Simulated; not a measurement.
A nudged elastic band was laid between two geometries of BClFH4N (8 atoms, charge 0, multiplicity 1).

Computed with an electronic-structure code, RKS BHLYP-D4/6-31G*.

| Item | Value |
| --- | --- |
| movable images | 9 |
| climbing image | yes |
| spring | 5.0 eV/Å² |
| optimiser | quadratic models (default) |
| start path | through a guess of the saddle point |
| force threshold | 0.05 eV/Å |
| iteration limit | 60 |
| end points | relaxed |

Image 0:

```xyz
8
Properties=species:S:1:pos:R:3
B 0.009 -0.192 0.238
Cl 0.221 0.790 1.806
H 0.932 -0.053 -0.508
F -1.235 -0.080 -0.303
N 0.070 -1.749 0.774
H -0.067 -2.396 0.007
H 0.955 -1.949 1.220
H -0.666 -1.899 1.454
```

Image 10:

```xyz
8
Properties=species:S:1:pos:R:3
B 0.076 -0.623 -0.547
Cl -0.301 -0.068 3.322
H 1.015 0.029 -0.860
F -1.105 -0.376 -1.092
N 0.178 -1.631 0.425
H -0.569 -2.289 0.565
H 1.072 -1.973 0.722
H -0.147 -0.598 2.154
```

Task: Which bonds break or form, and what moves?

Result: Bonds broken: B1–Cl2, N5–H8. Bonds formed: Cl2–H8. BClFH4N becomes BFH3N + ClH.

Task: What energy profile does the band end with?

Result: It converged. The highest image is number 6 of 0 to 10, 1.34 eV above the first end and 0.70 eV above the last; the last end lies 0.64 eV above the first. A vibrational analysis at the climbing image gives one clearly imaginary mode, 581i cm⁻¹: a first-order saddle point. The orbitals stay closed-shell, which can raise the energy where a bond breaks towards radicals; this wasn't checked here.

```json
{"image": "0", "path coordinate (Å)": "0.00", "energy (eV)": "0.00", "B1–Cl2 (Å)": "1.86", "N5–H8 (Å)": "1.01", "Cl2–H8 (Å)": "2.85"}
{"image": "1", "path coordinate (Å)": "0.43", "energy (eV)": "0.02", "B1–Cl2 (Å)": "1.86", "N5–H8 (Å)": "1.01", "Cl2–H8 (Å)": "2.73"}
{"image": "2", "path coordinate (Å)": "0.86", "energy (eV)": "0.05", "B1–Cl2 (Å)": "1.86", "N5–H8 (Å)": "1.01", "Cl2–H8 (Å)": "2.66"}
{"image": "3", "path coordinate (Å)": "1.28", "energy (eV)": "0.08", "B1–Cl2 (Å)": "1.87", "N5–H8 (Å)": "1.01", "Cl2–H8 (Å)": "2.58"}
{"image": "4", "path coordinate (Å)": "1.71", "energy (eV)": "0.36", "B1–Cl2 (Å)": "2.02", "N5–H8 (Å)": "1.01", "Cl2–H8 (Å)": "2.14"}
{"image": "5", "path coordinate (Å)": "2.14", "energy (eV)": "1.06", "B1–Cl2 (Å)": "2.43", "N5–H8 (Å)": "1.05", "Cl2–H8 (Å)": "1.91"}
{"image": "6", "path coordinate (Å)": "2.57", "energy (eV)": "1.34", "B1–Cl2 (Å)": "2.82", "N5–H8 (Å)": "1.17", "Cl2–H8 (Å)": "1.70"}
{"image": "7", "path coordinate (Å)": "2.98", "energy (eV)": "0.92", "B1–Cl2 (Å)": "3.00", "N5–H8 (Å)": "1.64", "Cl2–H8 (Å)": "1.35"}
{"image": "8", "path coordinate (Å)": "3.39", "energy (eV)": "0.69", "B1–Cl2 (Å)": "3.36", "N5–H8 (Å)": "1.96", "Cl2–H8 (Å)": "1.30"}
{"image": "9", "path coordinate (Å)": "3.80", "energy (eV)": "0.65", "B1–Cl2 (Å)": "3.69", "N5–H8 (Å)": "2.05", "Cl2–H8 (Å)": "1.29"}
{"image": "10", "path coordinate (Å)": "4.21", "energy (eV)": "0.64", "B1–Cl2 (Å)": "3.93", "N5–H8 (Å)": "2.04", "Cl2–H8 (Å)": "1.29"}
```

Task: What is the geometry of the highest image?

Result: 
```xyz
8
Properties=species:S:1:pos:R:3
B 0.048 -0.455 -0.183
Cl -0.282 0.329 2.510
H 1.012 0.175 -0.418
F -1.106 -0.240 -0.745
N 0.138 -1.698 0.662
H -0.600 -2.374 0.515
H 1.043 -2.147 0.688
H -0.033 -1.118 1.661
```

Task: What are the harmonic wavenumbers there?

Result: 581i, 136, 326, 381, 428, 514, 869, 992, 1018, 1130, 1201, 1470, 1546, 1617, 1738, 2858, 3611, 3707 cm⁻¹.

Run time: 9.7 min on 2 threads of AMD EPYC (Zen 3), on a shared host, peak memory 0.15 GiB.
